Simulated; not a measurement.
Basis sets compared for Ru(C5H4Me)(CO)2(CN) (C9H7NO2Ru). The state is a singlet with charge 0. Geometry r2SCAN-D4/def2-SVP. The program on 4 threads of Arm Neoverse V2 on a shared host; times are rough, and most runs start from earlier orbitals.

Cartesian coordinates in Å:
```
Ru 0.196 0.883 0.433
C -0.274 -1.162 -0.431
C 0.643 -2.342 -0.408
C -1.284 -0.821 0.537
C -1.983 0.342 0.097
C -1.416 0.731 -1.169
C -0.381 -0.188 -1.486
H 1.611 -2.092 -0.864
H 0.204 -3.183 -0.971
H 0.826 -2.684 0.621
H -1.476 -1.367 1.462
H -2.813 0.828 0.608
H -1.725 1.582 -1.776
H 0.267 -0.141 -2.362
C 0.924 0.599 2.122
O 1.347 0.382 3.171
C 0.142 2.731 0.709
O 0.069 3.870 0.860
C 2.036 1.019 -0.319
N 3.087 1.013 -0.835
```

In the def2 sets Ru takes a core potential; there is no spin–orbit coupling.

Binding counts from free atoms (Ru quintet, C triplet, H doublet, O triplet, N quartet) in the same basis, without a counterpoise term.

```json
{"level": "PBE-D4/def2-SVP", "functions": "234", "energy (Eh)": "-646.3724", "HOMO (eV)": "-5.92", "LUMO (eV)": "-2.27", "binding per atom (eV)": "5.49", "wall time": "6.5 s"}
{"level": "PBE0-D4/def2-SVP", "functions": "234", "energy (Eh)": "-646.3267", "HOMO (eV)": "-7.14", "LUMO (eV)": "-1.33", "binding per atom (eV)": "5.28", "wall time": "11 s"}
```

(1) Estimate the rows for PBE-D4/def2-TZVP (with forces), PBE0-D4/def2-TZVP.

Answers

(1) 
```json
{"level": "PBE-D4/def2-TZVP (with forces)", "functions": "454", "energy (Eh)": "-647.0142", "HOMO (eV)": "-6.06", "LUMO (eV)": "-2.39", "binding per atom (eV)": "5.42", "wall time": "16 s"}
{"level": "PBE0-D4/def2-TZVP", "functions": "454", "energy (Eh)": "-646.9656", "HOMO (eV)": "-7.21", "LUMO (eV)": "-1.41", "binding per atom (eV)": "5.22", "wall time": "28 s"}
```
